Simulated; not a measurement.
A made-up structure of C$_{2}$H$_{4}$BO (charge +1), closed shell:

```json
{"atom": "C1", "x (Å)": "0.2886", "y (Å)": "1.9211", "z (Å)": "-1.4197"}
{"atom": "C2", "x (Å)": "0.0908", "y (Å)": "1.0357", "z (Å)": "-0.4159"}
{"atom": "B3", "x (Å)": "-0.1574", "y (Å)": "0.0080", "z (Å)": "0.8495"}
{"atom": "O4", "x (Å)": "-0.1094", "y (Å)": "-1.5863", "z (Å)": "0.4774"}
{"atom": "H5", "x (Å)": "0.4632", "y (Å)": "2.7114", "z (Å)": "-2.3050"}
{"atom": "H6", "x (Å)": "-0.3925", "y (Å)": "0.2234", "z (Å)": "2.1325"}
{"atom": "H7", "x (Å)": "0.0740", "y (Å)": "-1.9425", "z (Å)": "-0.5367"}
{"atom": "H8", "x (Å)": "-0.2571", "y (Å)": "-2.3707", "z (Å)": "1.2179"}
```

It is relaxed with PBE-D4/def2-SVP and then PBE0-D4/def2-TZVP. Atoms count as bonded within 1.22 times the sum of their covalent radii (H–H: 0.88 Å). The end point is not checked to be a true minimum.

Q: Does its bonding change? (A judgement: the text doesn't fix the answer.)

A: By the calculation: No: no bond forms or breaks.

Where it ends: The first stage lowers the energy by 1.93 eV in 6 steps. It ends as C₂H₄BO ([CH][C][BH][OH2]), total charge +1:
```
8
angstrom
C 0.2577 1.7149 -1.2676
C 0.0810 0.9246 -0.3712
B -0.1406 0.0072 0.7588
O -0.0977 -1.4162 0.4262
H 0.4136 2.4205 -2.0582
H -0.3505 0.1996 1.9044
H 0.0661 -1.7339 -0.4794
H -0.2294 -2.1168 1.0871
```

Labels in which every atom is bracketed show which atoms are joined, not bond orders.

For scale, one of the runs: PBE0-D4/def2-TZVP relaxation, 148 basis functions, launched by `dft run in.yaml --threads 2 --pin off --events-out ev --progress --plain --max-ram 4352MiB`. Hardware: 2 CPU threads of an Intel Xeon 6975P-C, shared host. Wall time about 11 s.
